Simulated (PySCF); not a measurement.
# Finite-field polarisability of Ta+ (tantalum, charge +1)

[Xe] 4f14 5d3 6s1, high-spin 5F determinant. All numbers are calculated (PySCF 2.14, the spin-free X2C one-electron Hamiltonian (Gaussian nucleus), in ANO-RCC-VTZP (8s7p5d3f2g1h, 104 functions)). Frozen: [Xe] 4f14. Energy changes in a uniform field (μhartree):

| axis | F (au) | HF | MP2 | CCSD | CCSD(T) |
| --- | --- | --- | --- | --- | --- |
| x | 0.002 | -101.458 | -96.382 | -96.717 | -96.727 |
| x | 0.004 | -405.819 | -385.565 | -386.902 | -386.942 |
| y | 0.002 | -101.458 | -96.382 | -96.717 | -96.727 |
| y | 0.004 | -405.819 | -385.565 | -386.902 | -386.942 |
| z | 0.002 | -101.458 | -96.382 | -96.717 | -96.727 |
| z | 0.004 | -405.819 | -385.565 | -386.902 | -386.942 |

Problem. Derive α along x at CCSD(T) from the two fields.

Solution. With ΔE = −αF²/2 − γF⁴/24, α = −(16 ΔE(F) − ΔE(2F))/(6F²) = 48.36 bohr³.

Problem. And the mean polarisability at each level?

Solution. HF 50.73, MP2 48.19, CCSD 48.36, CCSD(T) 48.36 bohr³.

Spin-orbit coupling, absent here, splits the open shell strongly.

The basis has no added diffuse functions, which lowers α.
